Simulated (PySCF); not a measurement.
Ligand exchange on a metal centre used in film growth or etching (Zr Cl-F). All species are isolated molecules in the gas phase.

The dipole moment from two functionals at the same geometries (r2SCAN-D4/def2-SVP), both in PySCF: PBE-D3(BJ)/def2-TZVP and TPSSh-D3(BJ)/def2-TZVP. 

```tsv
species	PBE-D3(BJ)/def2-TZVP (D)	TPSSh-D3(BJ)/def2-TZVP (D)
0 of 4 Cl replaced by F	0.00	0.00
1 of 4 Cl replaced by F	0.01	0.01
2 of 4 Cl replaced by F	0.06	0.09
3 of 4 Cl replaced by F ([Zr(Cl)(F)3])	0.13	0.16
4 of 4 Cl replaced by F ([Zr(F)4])	0.00	0.00
```

Over these rows, drawn at random from the members with no instability flagged (it was tested for open shells, ions and some series alone), PBE minus TPSSh-D3(BJ): mean -0.01 D, from -0.04 D to 0.00 D.
